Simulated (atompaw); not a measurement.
## neodymium (Nd): PAW (atompaw) pseudisation with PBE, scalar-relativistic reference atom.

neodymium (Nd), PAW, made with atompaw 4.2.0.5 (PBE, scalar-relativistic). Core [Kr] 4d10, reference 4f3 5s2 5p6 5d0 6s0 6p0 (charge +3). Waves: 5s (bound): rc 2.70 bohr; 6s (bound, empty): rc 3.00 bohr; 5p (bound): rc 1.80 bohr; 6p (bound, empty): rc 3.00 bohr; 5d (bound, empty): rc 3.00 bohr; 5d channel at 1.55 Ry: rc 3.00 bohr; 4f (bound): rc 1.65 bohr; 4f channel at -1.45 Ry: rc 1.65 bohr. Local part: troulliermartins scheme with l = 4 at 0 Ry, radius 2.10 bohr. Core correction: smooth core density matched at 2.70 bohr. Augmentation charge: gaussian compensation charge, radius 2.60 bohr; PAW radius 3.00 bohr; waves and projectors: custom polynom vanderbiltortho.

All-electron outer shells of the reference configuration (PBE, scalar-relativistic, ld1.x):

```tsv
shell	level (eV)	outermost node (bohr)	outermost maximum (bohr)
4p	-256.75	0.32	0.59
4d	-147.16	0.29	0.62
5s	-67.44	0.72	1.31
5p	-48.05	0.77	1.46
4f	-30.78	–	0.65
5d	-24.12	0.87	1.93
6s	-21.33	1.69	3.06
6p	-16.48	1.94	3.55
```

What the tests gave:

```json
{
  "Cutoffs needed": "60 Ry and 80 Ry (the cutoffs (Ry, on a coarse ladder) from which the occupation-weighted sum of valence levels, in a spherical-Bessel basis at the reference potential, stays within 10 and 1 mRy of its value at 400 Ry)",
  "Ghost test": "no extra level below or beside the all-electron valence levels (s, p, d, f tested) (spherical-Bessel basis up to 400 Ry, 20 bohr box)",
  "Lowest eigenvalue of the overlap operator": "0.59 (s channel)",
  "Overlap eigenvalues printed by atompaw (projector basis)": "0.619, 0.642, 1.68, 5.3, 27.7, 76.2, 260, 5.11e+03",
  "Share of each valence orbital outside the PAW sphere": "5s 0 %, 6s 61 %, 5p 2 %, 6p 78 %, 5d 18 %, 4f 0 %"
}
```

Generation and tests took about 25 s on one core of a shared server CPU.
